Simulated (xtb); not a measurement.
xtb input (GFN1-xTB):

```bash
xtb mol.xyz --gfn 1 --sp --chrg 0 --uhf 1
```
mol.xyz:
```
2

Hg    -0.00000000    -0.00000000    -1.13030743
I      0.00000000     0.00000000     1.70612442
```

End of the output:

```
         :::::::::::::::::::::::::::::::::::::::::::::::::::::
         ::                     SUMMARY                     ::
         :::::::::::::::::::::::::::::::::::::::::::::::::::::
         :: total energy              -4.835330907193 Eh    ::
         :: gradient norm              0.003196131199 Eh/a0 ::
         :: HOMO-LUMO gap              5.517396500797 eV    ::
         ::.................................................::
         :: SCC energy                -4.836378552040 Eh    ::
         :: -> electrostatic           0.003585532993 Eh    ::
         :: repulsion energy           0.001548778056 Eh    ::
         :: dispersion energy         -0.000501133210 Eh    ::
         :: halogen bond corr.         0.000000000000 Eh    ::
         :: add. restraining           0.000000000000 Eh    ::
         :: total charge               0.000000000006 e     ::
         :::::::::::::::::::::::::::::::::::::::::::::::::::::

           -------------------------------------------------
          |                Property Printout                |
           -------------------------------------------------

    * Orbital Energies and Occupations

         #    Occupation            Energy/Eh            Energy/eV
      -------------------------------------------------------------
         1        2.0000           -0.8696736             -23.6650
         2        2.0000           -0.5245253             -14.2731
         3        2.0000           -0.4177537             -11.3677
         4        2.0000           -0.4177537             -11.3677
         5        1.0000           -0.3686077             -10.0303 (HOMO)
         6                         -0.1658471              -4.5129 (LUMO)
         7                         -0.1658471              -4.5129
         8                         -0.0735272              -2.0008
         9                         -0.0645150              -1.7555
        10                         -0.0645150              -1.7555
        11                         -0.0269274              -0.7327
        12                         -0.0269274              -0.7327
        13                          0.2105850               5.7303
      -------------------------------------------------------------
                  HL-Gap            0.2027606 Eh            5.5174 eV
             Fermi-level           -0.3300457 Eh           -8.9810 eV

  Mulliken/CM5 charges         n(s)   n(p)   n(d)
     1Hg    0.04808  0.06302   1.634  0.318  0.000
     2I    -0.04808 -0.06302   1.999  5.028  0.022

Wiberg/Mayer (AO) data.
largest (>0.10) Wiberg bond orders for each atom

 ---------------------------------------------------------------------------
Note: The following floating-point exceptions are signalling: IEEE_DENORMAL
normal termination of xtb
     #   Z sym  total        # sym  WBO       # sym  WBO       # sym  WBO
 ---------------------------------------------------------------------------
     1  80 Hg   0.957 --     2 I    0.957
     2  53 I    0.957 --     1 Hg   0.957
 ---------------------------------------------------------------------------

Topologies differ in total number of bonds
Writing topology from bond orders to xtbtopo.mol

 dipole moment from electron density (au)
     X       Y       Z
  -0.0000  -0.0000  -0.1587  total (Debye):    0.403

           -------------------------------------------------
          | TOTAL ENERGY               -4.835330907193 Eh   |
          | GRADIENT NORM               0.003196131199 Eh/α |
          | HOMO-LUMO GAP               5.517396500797 eV   |
           -------------------------------------------------

------------------------------------------------------------------------
------------------------------------------------------------------------
 total:
 SCF:
```
